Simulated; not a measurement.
Results of a calculation; reference values are marked as such.
Species: Lr. Configuration: [Rn] 5f14 7s1.75 7p1 6d0.25 (fractional occupations, a model configuration). Code: a radial shooting solver on a logarithmic mesh with Libxc functionals. Model: scalar-relativistic Kohn-Sham, r2SCAN, spin-polarised, spherical densities, finite nucleus; open shells are filled with parallel spins first (spin-orbit coupling, left out, can overturn this in heavy ions); meta-GGA in the generalised Kohn-Sham scheme; Fermi nuclear charge, rms radius 5.95 fm (estimated from 0.836 A^(1/3) + 0.57 fm).

Radial electron density D(r) = 4 pi r^2 rho(r):

```
   r/bohr * D(r) (the largest magnitude, 203, reaches the edge; | marks zero)
 0.002163 |                       *
 0.003027 |                               *
 0.004202 |                                     *
 0.005833 |                                         *
 0.008162 |                                        *
  0.01133 |                                     *
  0.01573 |                                    *
  0.02201 |                                           *
  0.03056 |                                                      *
  0.04242 |                                                      *
  0.05936 |                                            *
   0.0824 |                                                  *
   0.1153 |                                                     *
   0.1601 |                                     *
   0.2222 |                                        *
   0.3109 |                                *
   0.4316 |               *
   0.5992 |              *
   0.8384 |         *
    1.164 |    *
    1.616 | *
    2.261 |*
    3.139 *
    4.392 *
    6.097 *
    8.464 *
    11.84 *
```

D(r) has 5 maxima, at r = 0.00668, 0.0356, 0.102, 0.245, 0.562 bohr, and minima at 0.0143, 0.0633, 0.176, 0.487 bohr, inside which lie 1.80, 10.69, 30.31, 63.18 electrons.

Timing: the calculation behind this needed 0.47 s of wall time on one thread (processor not recorded).
